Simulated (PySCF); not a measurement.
A GIAO shielding run with PySCF 2.14 (density fitting, scalar relativity only through the core potential, gas phase) on SMILES CC(C)(C)[CH2][Zr]([Cl])([Cl])[Cl], C5H11Cl3Zr:

```
$ OMP_NUM_THREADS=1 python probes_run.py task.json out

{"job": {"kind": "nmr", "xc": "PBE0", "basis": {"default": "pcSseg-1", "Zr": "def2-TZVP"}}, "charge": 0, "multiplicity": 1}
Zr     1.438134    -0.161633    -2.277753
C      1.039359     0.004464    -0.153132
C     -0.323588     0.041111     0.561383
C     -0.083878     0.032476     2.076103
C     -1.082383     1.315574     0.183337
C     -1.159104    -1.183564     0.179078
H      1.642457    -0.857174     0.214474
H      1.636403     0.905889     0.108537
H      0.456477    -0.875699     2.386651
H     -1.037612     0.064335     2.627321
H      0.515106     0.903300     2.385666
H     -0.495885     2.216171     0.425088
H     -1.316086     1.347759    -0.891975
H     -2.033740     1.377104     0.734827
H     -1.406509    -1.191709    -0.894878
H     -0.627472    -2.121067     0.406462
H     -2.109633    -1.193144     0.735565
Cl     3.762822     0.052769    -2.424011
Cl     0.344995     1.609851    -3.331714
Cl     0.702568    -2.272655    -2.951689
```

Hardware: 1 thread of an Arm Neoverse V1, shared host. The job also computes population analyses, field gradients.

(1) How large is the calculation?

(2) How long does it take, and how much memory does it need?

(3) And these other runs on the same molecule and hardware: GIAO shielding at B3LYP/pcSseg-1 (def2-TZVP on Zr)?

## Answers

(1) 104 electrons, 252 basis functions and 1423 auxiliary functions.

(2) 2 min of wall time, with 13 SCF cycles and 5 response iterations; peak memory 1.4 GiB. Times on a shared host scatter by some tens of per cent.

(3) B3LYP/pcSseg-1 (def2-TZVP on Zr): 252 functions, 88 s.
